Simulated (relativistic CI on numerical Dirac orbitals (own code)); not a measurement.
Radial Dirac CI calculation of Br XXXII.

Command:

```sh
python run_levels.py task.json out
```

Input:

```
atom Br  Z=35  charge=31  electrons=4
nucleus A=79  rms_radius_fm=4.1629
hamiltonian dirac-coulomb  breit=on  qed=on  c_scale=1
orbitals kli  potential=per-configuration
slater_scale 1
correlation none
mixing on
grid step=0.0125 r_max=3.7
scf mixing=0.4 start=thomas-fermi max_iterations=150 tolerance=1e-10 node_fill=0.05
configurations
  [He] 2s2
  [He] 2s 2p
  [He] 2p2
  [He] 2p 3s
  [He] 2p 3p
end
```

Output:

```
SCF 1: [He] 2s2
 iter      energy (Ha)   residual   last orbital (Ha)
    1     -1499.783543   1.98e+00   -132.07609
    2     -1501.702116   1.18e+00   -134.12960
    3     -1502.711330   1.08e-02   -137.08807
    4     -1502.711407   9.32e-04   -137.07356
    5     -1502.711415   1.27e-05   -137.06984
    6     -1502.711415   3.29e-07   -137.06999
    7     -1502.711415   1.85e-08   -137.07000
    8     -1502.711415   3.01e-11   -137.07000
SCF 2: [He] 2s 2p
 iter      energy (Ha)   residual   last orbital (Ha)
    1     -1495.875149   1.96e+00   -128.45778
    2     -1497.844666   1.16e+00   -130.14418
    3     -1498.886932   1.06e-02   -132.61575
    4     -1498.887166   1.13e-03   -132.57493
    5     -1498.887181   2.64e-04   -132.56695
    6     -1498.887178   7.21e-07   -132.56870
    7     -1498.887178   1.05e-07   -132.56871
    8     -1498.887178   9.55e-10   -132.56871
    9     -1498.887178   4.99e-11   -132.56871
SCF 3: [He] 2p2
 iter      energy (Ha)   residual   last orbital (Ha)
    1     -1490.999870   1.89e+00   -128.45778
    2     -1492.996963   1.12e+00   -129.81612
    3     -1494.064615   9.95e-03   -131.80366
    4     -1494.065012   6.16e-04   -131.74985
    5     -1494.065022   2.10e-05   -131.74525
    6     -1494.065023   2.00e-07   -131.74546
    7     -1494.065023   1.59e-08   -131.74546
    8     -1494.065023   3.35e-11   -131.74546
SCF 4: [He] 2p 3s
 iter      energy (Ha)   residual   last orbital (Ha)
    1     -1418.088201   1.99e+00    -58.22358
    2     -1420.086415   1.18e+00    -58.76236
    3     -1421.166494   9.30e-03    -59.52693
      ... 6 steps not shown
SCF 5: [He] 2p 3p
 iter      energy (Ha)   residual   last orbital (Ha)
    1     -1416.763386   1.98e+00    -57.15588
    2     -1418.776611   1.17e+00    -57.51946
    3     -1419.866604   9.25e-03    -58.04403
    4     -1419.866595   7.09e-04    -58.03410
    5     -1419.866569   4.63e-05    -58.03325
    6     -1419.866570   2.43e-07    -58.03318
    7     -1419.866570   3.43e-08    -58.03318
    8     -1419.866570   4.29e-11    -58.03318
orbital energies (Ha): 1s -581.6698  2s -137.0700
configuration averages (Ha): Dirac-Coulomb, Breit, QED
  2s2                          -1502.711415    0.679022    0.858445
  2s 2p                        -1498.887178    0.685964    0.809576
  2p2                          -1494.065023    0.701844    0.760546
  2p 3s                        -1421.166460    0.645868    0.773192
  2p 3p                        -1419.866570    0.648953    0.759272
levels: no., configuration, term, J, E (cm-1), weight
   1 2s2                    1S   0                0.0  0.97
   2 2s 2p                  3P*  0           489711.6  1.00
   3 2s 2p                  3P*  1           568574.3  0.91
   4 2s 2p                  3P*  2           939511.9  1.00
   5 2s 2p                  1P*  1          1305046.0  0.91
   6 2p2                    3P   0          1393946.3  0.83
   7 2p2                    3P   1          1728846.7  1.00
   8 2p2                    3P   2          1810854.2  0.50
   9 2p2                    1D   2          2238889.7  0.50
  10 2p2                    1S   0          2518545.9  0.81
  11 2p 3s                  3P*  0         17622911.9  1.00
  12 2p 3s                  3P*  1         17636496.9  0.71
  13 2p 3p                  3D   1         17773214.4  0.73
  14 2p 3p                  3P   0         17913972.5  0.77
lowest total energy -1501.496121 Ha
end: converged
```

Against the reference input this run has: SCF tolerance 1e-10, start potential thomas-fermi. The reference run ends at -1501.496121 Ha with Breit and QED terms. The change (SCF tolerance 1e-10, start potential thomas-fermi) leaves the energy and the levels as they were.
